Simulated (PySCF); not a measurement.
Predicted microwave data (PBE0/pcSseg-1 in PySCF (dipole) on a GFN2-xTB geometry, gas phase) for one isomer of C5H6O2:

| Quantity | Value |
| --- | --- |
| Rotational constants | A = 7096, B = 1970, C = 1665 MHz |
| Dipole components | \|μa\| = 1.46 D, \|μb\| = 0.21 D, \|μc\| = 0.69 D |
| Inertial defect | -24.32 u·Å² |
| κ | -0.89 |

Question: Which candidate fits, each taken in the one conformer that was computed?
A. 3-methyl-2(5H)-furanone (`C1OC(=O)C(=C1)C`)
B. `[OH:1][CH2:2][c:3]1[cH:4][cH:5][cH:6][o:7]1` with H–O1–C2–C3 -55°, O1–C2–C3–C4 -114°
C. `[CH3:1][O:2][c:3]1[cH:4][cH:5][cH:6][o:7]1` with C1–O2–C3–C4 180°
D. `[CH3:1][C@@H:2]1[CH:3]=[C:4]1[O:5][CH:6]=[O:7]` with C3–C4–O5–C6 -1°, C4–O5–C6–O7 0°
E. `[CH2:1]=[C:2]=[CH:3][CH2:4][C:5](=[O:6])[OH:7]` with C2–C3–C4–C5 133°, C3–C4–C5–O6 9°, C4–C5–O7–H -179°

Answer: B. It is OCc1ccco1, an asymmetric top, point group C1. The candidates at the same level (rigid rotor, commonest isotopes):

```tsv
SMILES	A (MHz)	B (MHz)	C (MHz)	μa (D)	μb (D)	μc (D)	Δ (u·Å²)	point group	rotor
CC1=CCOC1=O	4001	3190	1815	0.64	4.79	0.00	-6.28	Cs	asymmetric top
COc1ccco1	7594	2190	1718	0.57	1.02	0.00	-3.19	Cs	asymmetric top
C[C@@H]1C=C1OC=O	7701	1548	1396	0.71	1.13	0.21	-30.04	C1	near-prolate asymmetric top
C=C=CCC(=O)O	8086	1213	1124	0.18	1.71	0.14	-29.71	C1	near-prolate asymmetric top
OCc1ccco1	7096	1970	1665	1.46	0.21	0.69	-24.32	C1	asymmetric top
```

`C=C=CCC(=O)O` has B 38 % too low; `COc1ccco1` has B 11 % too high; `C[C@@H]1C=C1OC=O` has B 21 % too low; `CC1=CCOC1=O` has B 62 % too high. No structure here is proved a minimum.

Run times: 5 timed runs behind this (PBE0/pcSseg-1 NMR shielding; inputs of 13 atoms) took 14 to 25 s of wall time each (median 16 s), on one thread of Arm Neoverse V1 (where recorded). Some hosts were shared with other jobs, which can slow a run.
